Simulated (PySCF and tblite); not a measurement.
Results of a calculation; reference values are marked as such.
System: C3H8N2Si, numbered as in [SiH3:1][C@H:2]1[CH:3]=[N:4][NH:5][CH2:6]1.

Motion: pyramidal inversion at N5. GFN2-xTB gives an electronic barrier of 2.1 kcal/mol and a reaction energy of 0.7 kcal/mol.

(1) What does PBE0/pcSseg-1 + D3(BJ) give on PBE0-D3(BJ)/def2-SVP geometries?

(2) And the level of the geometries itself, PBE0-D3(BJ)/def2-SVP?

Programs: tblite and PySCF.

Answers

(1) A barrier of 3.6 kcal/mol, 1.5 above the tight-binding barrier (from unrounded values), a reaction energy of 0.5 kcal/mol and, with GFN2-xTB thermal terms, ΔG‡(298 K) = 2.9 kcal/mol and k = 5×10¹⁰ s⁻¹ (1 equivalent path).

(2) 2.8 kcal/mol.

Timing: the calculation behind this (14 atoms in its input) took 14 min (wall time) on one thread of Intel Xeon at 2.5 GHz, with a peak memory of 0.74 GiB. The host was shared with other jobs, which can slow a run.
